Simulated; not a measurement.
Reactions of CH₆BClSn (`B[CH2][SnH2][Cl]`).

Gas-phase electronic energies from the program, PBE0-D4/def2-TZVP geometries. CCSD(T)/CBS adds triple-zeta CCSD(T) − MP2 to the extrapolated MP2 energy (def2 sets, frozen cores). This one scheme is used for every species. Double bonds are as drawn, so ΔE can hold a change between cis and trans. Functionals use def2-TZVPP. B3LYP here is the variant with VWN-RPA as its local correlation; programs differ in this. Elements past krypton have def2 core potentials. For Sn outer-core shells are correlated without core-valence functions, which leaves a few kJ/mol of doubt a bond. Each species was taken in one conformer, which may not be the lowest.

| reaction | B3LYP-D4 (kJ/mol) | PBE0-D4 (kJ/mol) | CCSD(T)/CBS(def2) (kJ/mol) |
| --- | --- | --- | --- |
| `B[CH2][SnH2][Cl]` + H₂O → `O[CH2][SnH2][Cl]` + BH₃ | 146 | 156 | 159 |
| `B[CH2][SnH2][Cl]` + `BC` → `BBC` + `[CH3][SnH2][Cl]` | 30 | 30 | 38 |
| `B[CH2][SnH2][Cl]` + `FBO[SiH3]` → `B[SiH2]OBF` + `[CH3][SnH2][Cl]` | 52 | 50 | 55 |
| `B[CH2][SnH2][Cl]` + `O/C=C/[SiH3]` → `B[SiH2]/C=C/O` + `[CH3][SnH2][Cl]` | 68 | 40 | 65 |
| `B[CH2][SnH2][Cl]` + HCl → `[Cl][SnH2][Cl]` + `BC` | -80 | -75 | -70 |

Largest T1 diagnostic: 0.013, for `B[SiH2]/C=C/O`.

Wall times of runs on species here (2 to 12 atoms): PBE0-D4/def2-TZVPP single point (13 runs), 0.2 to 3.7 s each; PBE0-D4/def2-TZVP vibrational analysis (10 runs), 0.8 s to 2.2 min each. They ran on 2 to 4 threads of various AMD EPYC and Arm Neoverse processors (where recorded). Some hosts were shared with other jobs. The program was a development build.
